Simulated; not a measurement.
Series CuX(py): PBE0-D4/def2-TZVP single points on relaxed structures, gas phase. Binding counts from free atoms in the multiplicity of their measured ground term, without zero-point energy. Names give formal oxidation states. The structures are stationary points that may keep the symmetry of their start. Remarks come from the PBE and PBE0 runs and from stability tests at other levels; not every state was tested. HOMO above LUMO (over both spins in singlets and doublets, within one spin in higher multiplets; at PBE or PBE0), or a gap under 0.15 eV within one spin, warns that the state may not be the lowest or that an electron is smeared out.

```
                 species  atoms    state            geometry  HOMO (eV)  LUMO (eV)  gap (eV)  vertical IE (eV)  vertical triplet (eV)  binding per atom (eV)  point group (within 0.1 Å)                                                                                remarks
  Cu(py)(NH2) (C5H7CuN2)     15  singlet   B3LYP-D4/def2-SVP      -4.82      -1.96      2.86              6.79                   2.78                   4.44                          Cs  restricted SCF unstable in HF, gap within one spin near zero at PBE or PBE0 (triplet)
 Cu(py)(NCS) (C6H5CuN2S)     15  singlet  r2SCAN-D4/def2-SVP      -5.57      -2.60      2.97              7.51                   3.34                   4.81                         C2v  restricted SCF unstable in HF, gap within one spin near zero at PBE or PBE0 (triplet)
 Cu(py)(CF3) (C6H5CuF3N)     16  singlet     PBE-D4/def2-SVP      -6.19      -2.42      3.76              8.20                   3.50                   4.61                           –  restricted SCF unstable in HF, gap within one spin near zero at PBE or PBE0 (triplet)
Cu(py)(OtBu) (C9H14CuNO)     26  singlet     PBE-D4/def2-SVP      -5.40      -2.19      3.20              6.98                   2.80                   4.43                           –                                                          restricted SCF unstable in HF
```

The gap (eV) runs from 2.86 (Cu(py)(NH2)) to 3.76 (Cu(py)(CF3)). The vertical IE (eV) runs from 6.79 (Cu(py)(NH2)) to 8.20 (Cu(py)(CF3)). The vertical triplet (eV) runs from 2.78 (Cu(py)(NH2)) to 3.50 (Cu(py)(CF3)).

Wall time of the runs, where recorded: PBE0-D4/def2-TZVP single point (13 runs, 15 to 26 atoms), 3.4 to 89 s each on 2 to 4 threads, plus one NVIDIA H100 GPU for 10 of the runs; r2SCAN-D4/def2-SVP relaxation (15 atoms), 25 s on 4 threads; PBE-D4/def2-SVP relaxation (2 runs, 16 to 26 atoms), 7.5 to 59 s each on one NVIDIA H100 GPU, with 2 threads; B3LYP-D4/def2-SVP relaxation (15 atoms), 73 s on 2 threads. They ran on 2 to 4 threads of AMD EPYC 7R13 or Arm Neoverse V1, plus one NVIDIA H100 GPU for 12 of the runs. This isn't a like-for-like benchmark. The hosts and some GPUs were shared, and the program was a development build.
